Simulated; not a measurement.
Results of a calculation; reference values are marked as such.
U1.5+, 90.5 electrons, occupied as [Rn] 5f(up 1.5, down 1.5) 6d(up 0.5, down 0.5) 7s(up 0.25, down 0.25) (fractional occupations, a model configuration).

Code: a radial shooting solver on a logarithmic mesh with Libxc functionals. Model: scalar-relativistic Kohn-Sham, SCAN, spin-polarised, spherical densities, finite nucleus; meta-GGA in the generalised Kohn-Sham scheme; Fermi nuclear charge, rms radius 5.8571 fm.

Energy parts (eV):
total: -760970.51
kinetic: 893741.48
electron-nucleus: -1924264.24
Hartree: 282422.73
exchange-correlation: -12870.49

Orbitals (lengths in bohr, moments of r in powers of bohr; <r^-3> diverges for s and p1/2):
orbital  occ.  eigenvalue (eV)   <1/r>      <r>  <r^-3>       <r^4>
1s          2        -116055.3   122.6  0.01366       -   1.962e-07
2s          2        -21744.96   28.92  0.05730       -  0.00002683
2p          6        -18075.03   24.16  0.05339   47520  0.00002442
3s          2        -5513.707   10.67   0.1478       -   0.0009449
3p          6        -4490.405   9.325   0.1520   11540    0.001128
3d         10        -3597.367   8.643   0.1384    1279   0.0008741
4s          2        -1420.494   4.648   0.3201       -     0.01908
4p          6        -1084.890   4.097   0.3445    3031     0.02647
4d         10        -744.6949   3.699   0.3579   307.0     0.03343
4f         14        -385.4148   3.352   0.3547   68.39     0.03881
5s          2        -323.4217   2.087   0.6683       -      0.3485
5p          6        -220.0300   1.805   0.7513   709.2      0.5724
5d         10        -109.8866   1.497   0.8833   58.75       1.190
5f          3         -12.5904  0.9177    1.466   5.501       16.10
6s          2         -57.8654  0.8922    1.475       -       8.494
6p          6         -33.0739  0.7103    1.815   113.6       20.43
6d          1         -10.8621  0.4485    2.829   4.727       141.7
7s        0.5         -11.8940  0.3493    3.617       -       309.3

The highest occupied level is 6d at -10.862 eV. The density falls to 0.001 e/bohr^3 at r = 4.44 bohr.

Timing: the calculation behind this took 0.43 s of wall time on one thread (processor not recorded).
